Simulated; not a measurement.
Reactions of AlBrH4OSi, SMILES `[OH][Al]([SiH3])[Br]`.

Calculated with an electronic-structure code (gas phase, PBE0-D4/def2-TZVP geometries, no zero-point term in ΔE). CCSD(T)/CBS is the MP2 limit (def2-TZVPP, def2-QZVPP) plus CCSD(T) − MP2 in def2-TZVPP, frozen cores. This one scheme is used for every species, atoms too. For atomizations the MP2-based limit and the directly extrapolated one differ by several kJ/mol either way, and by 10 to 25 for some Ge, Se and Sn compounds, so smaller differences from it don't rank the levels. Open shells (•) are unrestricted, without spin–orbit coupling. Spin–orbit coupling would lower the free atoms: a little for Al, O, Si; clearly for Br. For Br outer-core shells are correlated without core-valence functions, so the limit isn't a true one: a few kJ/mol of doubt a bond, and 10 to 20 or more in all where bonds break to atoms. Scalar relativity is left out up to krypton. Each species was taken in one conformer, which may not be the lowest. Close contacts that the SMILES don't draw, and that count in the energies: H···B 1.47 Å in `OCB[SiH2]F`.

| reaction | CCSD(T)/CBS(def2) (kJ/mol) |
| --- | --- |
| `[OH][Al]([SiH3])[Br]` + `C[SiH](O)O` → `C[SiH](O)[SiH3]` + `[OH][Al]([OH])[Br]` | 4 |
| `[OH][Al]([SiH3])[Br]` + CH₃OH → `C[O][Al]([OH])[SiH3]` + HBr | 35 |
| `[OH][Al]([SiH3])[Br]` + HCl → `[OH][Al]([Cl])[Br]` + SiH₄ | ? |
| `[OH][Al]([SiH3])[Br]` + NH₃ → `[NH2][Al]([OH])[Br]` + SiH₄ | -74 |
| `[OH][Al]([SiH3])[Br]` + `OCB[SiH2]F` → `F[SiH2]BC[SiH3]` + `[OH][Al]([OH])[Br]` | ? |
| `[OH][Al]([SiH3])[Br]` + CH₄ → `[CH3][Al]([SiH3])[Br]` + H₂O | 144 |
| `[OH][Al]([SiH3])[Br]` → Al• + Br• + 4 H• + O• + Si• | 2528 |
| `[OH][Al]([SiH3])[Br]` → `[OH][Al][Br]`• + `[SiH3]`• | ? |
| `[OH][Al]([SiH3])[Br]` + CH₃OH → `C[O][Al]([OH])[Br]` + SiH₄ | -118 |

Question: Fill in the missing values. (Best estimate.)

Answer: the program gave: `[OH][Al]([SiH3])[Br]` + HCl → `[OH][Al]([Cl])[Br]` + SiH₄: -144.8 kJ/mol; `[OH][Al]([SiH3])[Br]` + `OCB[SiH2]F` → `F[SiH2]BC[SiH3]` + `[OH][Al]([OH])[Br]`: -245.3 kJ/mol; `[OH][Al]([SiH3])[Br]` → `[OH][Al][Br]`• + `[SiH3]`•: +312.1 kJ/mol.

Largest T1 diagnostic: 0.018, for Al•.

Wall-clock times of runs on species here (2 to 13 atoms): PBE0-D4/def2-TZVPP single point (20 runs), 0.2 to 6 s each on 2 to 4 threads; CCSD(T)/def2-QZVPP single point (8 runs), 0.95 to 87 s each on 2 threads; MP2/def2-QZVPP single point (12 runs), 12 to 40 s each on 2 to 4 threads; PBE0-D4/def2-TZVP relaxation (20 runs), 0.65 s to 1.8 min each on 2 to 4 threads; CCSD(T)/def2-TZVPP single point (20 runs), 0.25 s to 3.9 min each on 2 to 4 threads; PBE0-D4/def2-TZVP vibrational analysis (18 runs), 0.8 s to 2.7 min each on 2 to 4 threads. They ran on various AMD EPYC, Arm Neoverse and Intel Xeon processors (where recorded). Some hosts were shared, so the times are rough. The program was a development build.
